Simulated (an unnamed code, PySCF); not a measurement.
Si(H)(F)(OMe)(NH2) (CH6FNOSi), SMILES CO[SiH](N)F.

The structure is a stationary point at B3LYP-D3(BJ)/def2-SVP. The structure was generated by enumeration, and PubChem lists no compound with its InChIKey, so it may never have been made. The values are those of a single conformer.

Vertical ionisation energy (IE) and electron affinity (EA) in eV. Rows of orbital energies are one-electron estimates. Where ΔSCF, EOM or ADC give a negative EA the extra electron is unbound and the value depends on the basis.

| level | IE | EA |
|---|---|---|
| −ε(HOMO), −ε(LUMO), PBE0/def2-TZVP (PySCF) | 7.96 | -0.93 |
| −ε(HOMO), −ε(LUMO), PBE/def2-TZVP (PySCF) | ? | ? |
| ΔSCF, PBE0/def2-SVPD (unnamed code), final states of multiplicity 2 and 2 | 10.24 | -1.72 |
| ΔSCF, PBE/def2-SVPD (unnamed code), final states of multiplicity 2 and 2 | 9.77 | -1.51 |

### Question
Some entries are withheld; supply them. (The exact figures need the calculation; the answer reports its results.)

### Answer

- −ε(HOMO), −ε(LUMO), PBE/def2-TZVP (PySCF), IE: 6.44
- −ε(HOMO), −ε(LUMO), PBE/def2-TZVP (PySCF), EA: -0.09

### Question
What vertical singlet–triplet gap does ΔSCF give with PBE0/def2-SVPD (unnamed code) and with PBE/def2-SVPD (unnamed code)? (Estimate from the structure and the level; the computed values follow.)

### Answer
6.68 and 6.46 eV (triplet above singlet where positive).
